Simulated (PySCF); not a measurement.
These compounds are isomers of formula C₈H₁₂P₂.

A. `CC(C)(C)c1ccpcp1`
B. SMILES Cc1pcc(C(C)C)cp1
C. `Cc1cc(C(C)C)pcp1`
D. `Cc1cpc(C(C)C)pc1`

Spectrum 1. ¹H NMR (500 MHz, computed): δ 9.09 (m, 2H), 3.38 (m, 3H), 2.80 (sept, 1H), 1.35 (d, 6H). ¹³C{¹H} NMR (computed): δ 215.6 (C), 161.0 (CH), 156.1 (C), 45.9 (CH), 30.6 (CH3), 27.0 (CH3).

Spectrum 2. ¹H NMR (500 MHz, computed): δ 10.80 (m, 1H), 8.25 (m, 1H), 3.06 (m, 3H), 2.90 (m, 1H), 1.65 (d, 6H). ¹³C{¹H} NMR (computed): δ 195.6 (CH), 194.7 (C), 180.0 (C), 140.6 (CH), 47.9 (CH), 32.5 (CH3), 29.8 (CH3).

Spectrum 3. ¹H NMR (500 MHz, computed): δ 10.94 (m, 1H), 9.37 (m, 1H), 8.66 (m, 1H), 1.56 (s, 9H). ¹³C{¹H} NMR (computed): δ 195.8 (CH), 194.0 (C), 161.4 (CH), 137.3 (CH), 41.5 (C), 34.8 (CH3).

Spectrum 4. ¹H NMR (500 MHz, computed): δ 9.04 (m, 2H), 3.58 (m, 1H), 2.75 (s, 3H), 1.67 (d, 6H). ¹³C{¹H} NMR (computed): δ 231.2 (C), 162.5 (CH), 146.2 (C), 45.9 (CH), 34.2 (CH3), 30.8 (CH3).

- shieldings: GIAO PBE0/pcSseg-1
- geometry: GFN2-xTB
- run in PySCF
- averaged over atoms made equivalent by symmetry, fast rotation or ring inversion, no solvent, single conformer, no relativistic terms

Chemical shifts δ = σref − σ; TMS for ¹H (σ = 31.72 ppm), ¹³C (σ = 186.93 ppm), all at this level. Splittings of carbon signals by F and P are missing where no couplings were computed. Where no couplings were computed, multiplicities follow the n + 1 count of equivalent neighbours, and m marks all less simple cases (inequivalent or close neighbours, rings, F or P nearby). Shifts are as computed. Against solution values, carbons near 30 ppm lie about +3 ppm off and those near 130 ppm about +5 ppm. Of 1211 compounds with measured shifts, 218 miss one by over three times the rms of a fit or turn the order of signals round; such compounds aren't used in these exercises.

**Question.** Match each spectrum to its structure.

**Answer.** 1–B, 2–C, 3–A, 4–D.

- Spectrum 1 (B): 6 ¹³C signals; δC 45.9 is an sp3 CH on an aromatic ring; δC 30.6 is a methyl carbon on an aromatic ring.
- Spectrum 2 (C): 7 ¹³C signals; δC 47.9 is an sp3 CH on an aromatic ring; δC 32.5 is a methyl carbon.
- Spectrum 3 (A): 6 ¹³C signals; δC 137.3 is an aromatic CH; δC 41.5 is a quaternary sp3 carbon on an aromatic ring.
- Spectrum 4 (D): 6 ¹³C signals; δC 45.9 is an sp3 CH on an aromatic ring; δC 34.2 is a methyl carbon.

Timing: 4 timed runs behind this (PBE0/pcSseg-1 NMR shielding; inputs of 22 atoms) took 44 s to 4.5 min of wall time each, on one thread of Intel Xeon 6975P-C (where recorded). Some hosts were shared with other jobs.
